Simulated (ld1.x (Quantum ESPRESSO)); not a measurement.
**Which change was made? (Bk, TM)**

ld1.x (Quantum ESPRESSO) 7.5 input, shortened:

```
&input
   title='Bk', zed=97., rel=1, dft='PZ', iswitch=3,
   config='[Rn] 5f8 6d1 7s1.5 7p0'
 /
 &inputp
   pseudotype=2, tm=.true., lloc=0,
   nlcc=.false.
 /
3
7P  2  1   0.00   0.00  3.50  3.50  0.0
6D  3  2   1.00   0.00  3.90  3.90  0.0
7S  1  0   1.50   0.00  2.80  2.80  0.0
 &test
   configts(1)='6d1 7s1.5 7p0'
 /
```

Cutoffs, loose and tight: the cutoffs (Ry, on a coarse ladder) from which the occupation-weighted sum of valence levels, in a spherical-Bessel basis at the reference potential, stays within 10 and 1 mRy of its value at 400 Ry. They do not see the model core or the augmentation charge, which bear on the density cutoff. Test errors are all-electron minus pseudo excitation energies from the reference, over the configurations 6d1 7s2 7p0; 6d1 7s1 7p0; 6d1 7s0 7p0; 6d0 7s2 7p1; 6d1 7s1 7p1; 6d1 7s0 7p1; 6d2 7s0 7p0 (two spin-polarised tests are not counted in the largest error); variants that change the core or the reference have their own tests.

The base gives: outcome: generated; cutoff, loose: 10 Ry; cutoff, tight: 15 Ry; bound ghosts: none; largest test error (meV): +120.

After one change the result is: outcome: generated; cutoff, loose: 8 Ry; cutoff, tight: 12 Ry; bound ghosts: none; largest test error (meV): +139. Which change was it?
A. core correction a·sin(br)/r model core inside 1.38 bohr
B. all radii scaled by about 0.73 (s 2.04, p 2.56, d 2.84 bohr)
C. wave 6d (bound): rc 3.90 bohr becomes 6d (bound): rc 5.78 bohr

C. The others give: all radii scaled by about 0.73 (s 2.04, p 2.56, d 2.84 bohr) → outcome: generated; cutoff, loose: 45 Ry; cutoff, tight: 60 Ry; bound ghosts: p, s (extra level of the local part); largest test error (meV): +388 | core correction a·sin(br)/r model core inside 1.38 bohr → outcome: generated; cutoff, loose: 10 Ry; cutoff, tight: 15 Ry; bound ghosts: none; largest test error (meV): -88.

Run times: 4 timed runs behind this needed 8.8 to 12 s of wall time each, on one thread (processor not recorded).
